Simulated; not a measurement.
# Computed against measured: atomisation enthalpy at 298 K

8 molecules with oxygen; the atomisation enthalpy at 298 K in kJ/mol, computed less measured. Shapes, held fixed at every level: PBE0-D4/def2-TZVP. Flexible molecules stand in one conformer, not always the lowest. Thermal terms are harmonic and unscaled (PBE0-D4/def2-TZVP); the spin-orbit lowering of the free atoms is taken from their spectra. Programs: an electronic-structure code. Measured values: Active Thermochemical Tables, CRC Handbook of Chemistry and Physics, NIST-JANAF tables.

Levels: A = HF/def2-TZVPP; B = PBE-D4/def2-TZVPP; C = B2PLYP/def2-TZVPP.

| molecule | from tabulated heats | A | B | C |
| --- | --- | --- | --- | --- |
| SiO2 (silicon dioxide molecule) | 1254 | -619 | +31 | -36 |
| C2H3ClO (SMILES CC(=O)Cl) | 2700 | -833 | +111 | -28 |
| C3H6O (acetone) | 3924 | -1080 | +101 | -35 |
| C4H4O2 (SMILES C=C1CC(=O)O1) | 4428 | -1398 | +211 | -42 |
| C3H6O2 (propionic acid) | 4413 | -1306 | +129 | -49 |
| C4H9ClO (2-chloroethyl ethyl ether) | 5501 | -1553 | +89 | -100 |
| C5H8O2 (methyl crotonate) | 6169 | -1783 | +199 | -60 |
| C5H10O (cyclopentanol) | 6256 | -1708 | +134 | -82 |

Question: Sum up the errors.

Answer: 
| level | kind | mean error | mean absolute error | worst case |
| --- | --- | --- | --- | --- |
| HF/def2-TZVPP | Hartree–Fock | -1285.0 | 1285.0 | C5H8O2 |
| PBE-D4/def2-TZVPP | GGA | +125.6 | 125.6 | C4H4O2 |
| B2PLYP/def2-TZVPP | double hybrid | -54.0 | 54.0 | C4H9ClO |

On this set B2PLYP/def2-TZVPP has the smallest mean absolute error and HF/def2-TZVPP the largest. HF/def2-TZVPP is too low in 8 of 8; PBE-D4/def2-TZVPP is too high in 8 of 8; B2PLYP/def2-TZVPP is too low in 8 of 8. The tabulated values of SiO2, C4H9ClO are in doubt (older tables, estimates, or at odds with other calculations) and kept here. Over the 6 molecules whose values aren't doubted the mean absolute errors are A 1351.3; B 147.5; C 49.3. For HF/def2-TZVPP and B2PLYP/def2-TZVPP the error grows with the size of the molecule. Hartree–Fock lacks correlation and underbinds. The set is small.

Timing: 32 timed runs behind this (inputs of 3 to 16 atoms) took 0.6 s to 4.3 min of wall time each (median 5.8 s), on 2 to 4 threads of AMD EPYC 7R13 or Arm Neoverse V1 (where recorded), plus one NVIDIA H100 GPU for 12 of the runs. Among them: PBE-D4/def2-TZVPP single point (8 runs), 0.6 to 4.5 s each on 2 to 4 threads, plus one NVIDIA H100 GPU for 3 of the runs; PBE0-D4/def2-TZVP vibrational analysis (8 runs), 15 s to 4.3 min each on 2 to 4 threads, plus one NVIDIA H100 GPU for 3 of the runs. This isn't a like-for-like benchmark. Some hosts and some GPUs were shared with other jobs. The program was a development build.
